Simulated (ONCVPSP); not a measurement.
# LDA (Perdew-Zunger) ONCV dataset for Th (Z = 90), scalar-relativistic all-electron reference.

ONCVPSP 4.0.1 input, shortened (lines: element, Z, core and valence counts, functional; n l f; lmax; l rc ep ncon nbas qcut; lloc lpopt rc5 dvloc0; l nproj debl; icmod fcfact rcfact), LDA (Perdew-Zunger), scalar-relativistic:

```
  Th 90.00   14    3        3      upf
    1    0    2.00
    2    0    2.00
    2    1    6.00
    3    0    2.00
    3    1    6.00
    3    2   10.00
    4    0    2.00
    4    1    6.00
    4    2   10.00
    4    3   14.00
    5    0    2.00
    5    1    6.00
    5    2   10.00
    6    0    2.00
    6    1    6.00
    6    2    2.00
    7    0    1.00
    3
    0    3.15    0.00    5   10    2.30
    1    2.80    0.00    4    7    5.40
    2    3.75    0.00    4    8    3.70
    3    3.85    0.03    5    8    3.00
    4    5    2.55    0.00
    0    1    1.60
    1    3    1.50
    2    2    2.10
    3    2    1.20
    0    0.00    0.00
```

In the f channel the program set the typed energies aside and used -0.368, 0.832 Ha.

All-electron outer shells of the reference configuration (LDA (Perdew-Zunger), scalar-relativistic, ld1.x):

```tsv
shell	level (eV)	outermost node (bohr)	outermost maximum (bohr)
6p	-29.52	0.92	1.67
7s	-9.72	1.81	3.36
6d	-8.83	1.12	2.40
```

Question: Estimate the cutoffs (Ha) at which the residual kinetic energy of the hardest occupied pseudo-wave falls to 1 and 0.1 mHa per electron.

Answer: 7.6 Ha and 27 Ha. The cutoffs count occupied waves only; projector 2 of the f channel, the hardest unoccupied one, needs 22 Ha at the loose tolerance.

Question: What does a ghost test show?

Answer: Ghosts flagged at negative energy: s at -49.7 eV; no localised positive-energy state flagged. A true bound ghost makes a file unfit for plane-wave use.

Its largest configuration-test error is +3.3 meV (6p6 6d2 7s2). 2 of 4 tests not solved or not reliable.

Cost: the ONCVPSP run behind this took 4.2 s on one thread (processor not recorded).
